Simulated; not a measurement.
Consider the cleavage of the Al–Sb bond: `[F][AlH][SbH2]` + `CC(C)N` → `CC(C)[NH][AlH][F]` + `[SbH3]`.

Calculated with an electronic-structure code (gas phase, PBE0-D4/def2-TZVP geometries, no zero-point term in ΔE). CCSD(T)/CBS adds triple-zeta CCSD(T) − MP2 to the extrapolated MP2 energy (def2 sets, frozen cores). Elements past krypton have def2 core potentials. For Sb outer-core shells are correlated without core-valence functions, which leaves a few kJ/mol of doubt a bond. One conformer a species, not always the lowest.

| level | ΔE (eV) |
| --- | --- |
| SCS-MP2/def2-TZVPP | -0.42 |
| CCSD/CBS(def2) | -0.32 |

Task: What does CCSD(T)/CBS give? (Estimate.)

Result: the program gave: -0.32 eV. The listed levels differ from it by -0.10, 0.00 eV.

Largest T1 diagnostic among the species: 0.014.

The D4 term adds −0.04 eV with B3LYP and −0.02 eV with PBE0; it sums over pairs of atoms, weighted by their polarisabilities, and B3LYP, whose exchange is more repulsive, gets the larger term.

B3LYP here is the variant with VWN-RPA as its local correlation; programs differ in this.

CCSD(T)/CBS has its own doubt, a few kJ/mol and more with outer-core shells, so smaller differences from it don't rank the levels.

Wall times of runs on species here: PBE0-D4/def2-TZVP vibrational analysis (3 runs), 3.5 s to 1.7 min each. They ran on 2 to 4 threads of Arm Neoverse V2 or Intel Xeon Platinum 8259CL (where recorded). Some shared hosts; development build.
